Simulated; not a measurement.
Reaction (isomerisation): `N[Si]1(O)C[SiH2]1` → `[SiH3]N[SiH]1CO1`

Calculated with an electronic-structure code (gas phase, PBE0-D4/def2-TZVP geometries, no zero-point term in ΔE). CCSD(T)/CBS adds triple-zeta CCSD(T) − MP2 to the extrapolated MP2 energy (def2 sets, frozen cores). DFT in def2-TZVPP. Each species was taken in one conformer, which may not be the lowest.

`N[Si]1(O)C[SiH2]1`:

Cartesian coordinates in Å:
```
N -0.271 1.017 1.757
Si 0.011 0.666 0.123
O 0.059 2.077 -0.716
C -0.918 -0.803 -0.522
Si 0.971 -1.218 -0.667
H -0.814 0.395 2.330
H 0.332 1.615 2.296
H 0.700 2.105 -1.429
H -1.538 -1.421 0.127
H -1.398 -0.661 -1.491
H 1.425 -2.299 0.247
H 1.441 -1.473 -2.055
```

`[SiH3]N[SiH]1CO1`:

```xyz
12

Si   -0.596    1.921    1.051
N    -0.537    0.586   -0.053
Si    0.622   -0.655   -0.166
C     0.374   -2.209   -1.037
O     1.187   -1.109   -1.646
H     0.589    1.806    1.935
H    -0.563    3.219    0.327
H    -1.836    1.888    1.871
H    -1.270    0.555   -0.750
H     1.598   -0.483    0.926
H    -0.529   -2.414   -1.610
H     0.962   -3.105   -0.848
```

CCSD(T)/CBS gives +35.3 kJ/mol.

Q: Another level gave +49.7 kJ/mol. Which?
A. ωB97M-V/def2-TZVPP
B. PBE0/def2-TZVPP
C. r2SCAN-D4/def2-TZVPP
D. B2PLYP/def2-TZVPP

A: B. PBE0 49.7, B2PLYP 27.6, r2SCAN-D4 44.2, ωB97M-V 33.3 kJ/mol.

Largest T1 diagnostic among the species: 0.013.

In def2-TZVPP, CCSD(T) changes the Hartree–Fock value by +23.9 kJ/mol (the triples alone add +2.8 kJ/mol) and MP2 changes it by +24.6 kJ/mol.

CCSD(T)/CBS has its own doubt, a few kJ/mol and more with outer-core shells, so smaller differences from it don't rank the levels.

Wall times of runs on species here (12 atoms): PBE0-D4/def2-TZVPP single point (2 runs), 2.9 to 3.6 s each; r2SCAN-D4/def2-TZVPP single point (2 runs), 4.3 to 4.9 s each; wB97M-V/def2-TZVPP single point (2 runs), 11 to 12 s each; PBE0-D4/def2-TZVP relaxation (2 runs), 43 to 87 s each; CCSD(T)/def2-TZVPP single point (2 runs), 2 to 2.6 min each. They ran on 4 threads of Arm Neoverse V2 or Intel Xeon Platinum 8259CL. The hosts were shared, and the program was a development build.
